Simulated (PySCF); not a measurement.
The numbers are results of PBE-D3(BJ)/def2-TZVP // B3LYP-D3(BJ)/def2-TZVP run with PySCF, not measurements. Isolated molecules, 0 K electronic values unless said otherwise. One relaxed conformer stands for a flexible species; it need not be the lowest. Excitations are Tamm–Dancoff values on a coarser integration grid. The basis has no diffuse functions, so Rydberg states are missing or too high.

Reference species (SMILES): `[SiH3]C1CC1` (neutral, multiplicity 1).

S1–T1 gap (TDA): 0.31 eV
T1 excitation (TDA): 6.93 eV

Changed species: `S=CC1CC1` (S–C–C–C torsion 147°) (X = thioformyl; the reference has X = silyl).

**Question.** What does the change do to the S1–T1 gap (TDA) and T1 excitation (TDA)?

**Answer.** the S1–T1 gap (TDA) goes up by 0.19 eV, to 0.50 eV; the T1 excitation (TDA) decreases by 4.97 eV, to 1.96 eV.
